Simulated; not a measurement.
Input (B2GP-PLYP/def2-TZVPD):

Input:
```yaml
crystal:
  periodic: [false, false, false]
  atoms:
    - {symbol: B, position_ang: [-1.25234979, -0.14763825, -0.37817777]}
    - {symbol: H, position_ang: [-1.98649362, -0.58966305, 0.49743172]}
    - {symbol: H, position_ang: [-1.47951437, 1.04092505, -0.60263653]}
    - {symbol: H, position_ang: [-1.38937100, -0.83116167, -1.38568259]}
    - {symbol: O, position_ang: [1.18648074, 0.40034332, 0.32488316]}
    - {symbol: C, position_ang: [0.27088034, -0.34744261, 0.13045182]}
basis:
  gaussian:
    orbitals: def2-TZVPD
hamiltonian:
  xc: {name: B2GP-PLYP}
total_charge: -1
magnetization: {spin_polarized: true, initial_magnetization: 1}
correlation: {electrons: outside_noble_gas}
```

End of the output:

```
integrals: 0.14 GiB planned
942 factors; integrals over basis functions are off by at most 8.0e-4 eV
mean field: 0.63 GiB planned
mean field evaluation 1: about -3798.4272 eV, gradient 1.7e1 eV
mean field evaluation 2: about -3798.4687 eV, gradient 1.7e1 eV
mean field evaluation 4: about -3800.5773 eV, gradient 2.7e0 eV
mean field evaluation 8: about -3800.6544 eV, gradient 5.0e-1 eV
mean field evaluation 16: about -3800.6609 eV, gradient 4.2e-3 eV
mean field evaluation 32: about -3800.6547 eV, gradient 6.1e-1 eV
mean field -3800.66085345 eV, -139.6717101840 hartree, gradient 9.7e-6 eV, S^2 0.757357; 2 other end points of the search recorded, 0 dependent functions left out
3 core orbitals not correlated
reference -3800.66097715 eV, -139.6717147299 hartree; 9, 8 occupied and 129, 130 virtual orbitals, 942 factors
second order -15.85353673 eV of doubles, -0.00000000 eV of singles
Total energy: -3806.36825038 eV, -139.8814531523 hartree
```
